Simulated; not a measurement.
Isomers of C$_{2}$H$_{4}$F$_{2}$Ge, relaxed with PBE0-D4/def2-TZVP; electronic energies, one conformer each and not always the lowest. Functionals use def2-TZVPP; CBS adds triple-zeta CCSD(T) − MP2 to the MP2 limit of def2-TZVPP and def2-QZVPP.

Outer-core shells of Ge are correlated without core-valence functions. Scalar relativity is left out up to krypton. Spin–orbit coupling is left out.

(1) Order them by energy at frozen-core CCSD(T)/CBS, lowest first. (Estimate.)
A. `FC(F)=[CH][GeH3]`
B. `F/C=[CH]\[GeH2][F]`
C. `F[C@H]1[CH2][Ge@@H]1[F]`

(2) How do r2SCAN-D4, HF/CBS(def2), B2PLYP, PBE0-D4 place them (kJ/mol, against `F/C=[CH]\[GeH2][F]`)? (Best estimate.)

Results:

(1) B (0.0 kJ/mol), C (93.9 kJ/mol), A (120.9 kJ/mol).

(2) Computed: 
```csv
isomer,r2SCAN-D4,HF/CBS(def2),B2PLYP,PBE0-D4
`FC(F)=[CH][GeH3]`,107.5,126.4,119.8,104.7
`F[C@H]1[CH2][Ge@@H]1[F]`,90.6,133.9,102.4,85.1
```

Wall-clock times of runs on species here: CCSD(T)/def2-TZVPP single point (3 runs), 77 s to 5 min each. They ran on 4 threads of various Arm Neoverse and Intel Xeon processors. Shared hosts; development build.
